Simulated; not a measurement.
The silver ion Ag+, 46 electrons, occupied as [Kr] 4d10 (the NIST ground configuration).

Method: Dirac Kohn-Sham, revPBE, spin-unpolarised, spherical densities, point nucleus; computed with a radial shooting solver on a logarithmic mesh with Libxc functionals.

Energy parts (eV):
| part | energy |
|---|---|
| total | -144687.974 |
| kinetic | 151424.004 |
| electron-nucleus | -350521.442 |
| Hartree | 58477.914 |
| exchange-correlation | -4068.450 |

Orbitals (lengths in bohr, moments of r in powers of bohr):
| orbital | occ. | eigenvalue (eV) | <r^4> | small-component weight |
|---|---|---|---|---|
| 1s1/2 | 2 | -25324.73 | 4.450e-06 | 2.97e-02 |
| 2s1/2 | 2 | -3734.522 | 0.0007899 | 6.21e-03 |
| 2p1/2 | 2 | -3470.591 | 0.0005147 | 6.22e-03 |
| 2p3/2 | 4 | -3295.276 | 0.0005934 | 5.97e-03 |
| 3s1/2 | 2 | -691.2815 | 0.03697 | 1.75e-03 |
| 3p1/2 | 2 | -586.3514 | 0.03665 | 1.69e-03 |
| 3p3/2 | 4 | -555.4097 | 0.04105 | 1.62e-03 |
| 3d3/2 | 4 | -369.8463 | 0.03724 | 1.51e-03 |
| 3d5/2 | 6 | -363.6159 | 0.03861 | 1.49e-03 |
| 4s1/2 | 2 | -103.1222 | 1.349 | 4.39e-04 |
| 4p1/2 | 2 | -70.1910 | 1.931 | 3.81e-04 |
| 4p3/2 | 4 | -65.1313 | 2.202 | 3.61e-04 |
| 4d3/2 | 4 | -15.8865 | 11.28 | 2.11e-04 |
| 4d5/2 | 6 | -15.3206 | 12.14 | 2.05e-04 |

The highest occupied level is 4d5/2 at -15.321 eV. The density falls to 0.001 e/bohr^3 at r = 3.59 bohr.

Timing: the run behind this took 0.11 s on one thread (processor not recorded).
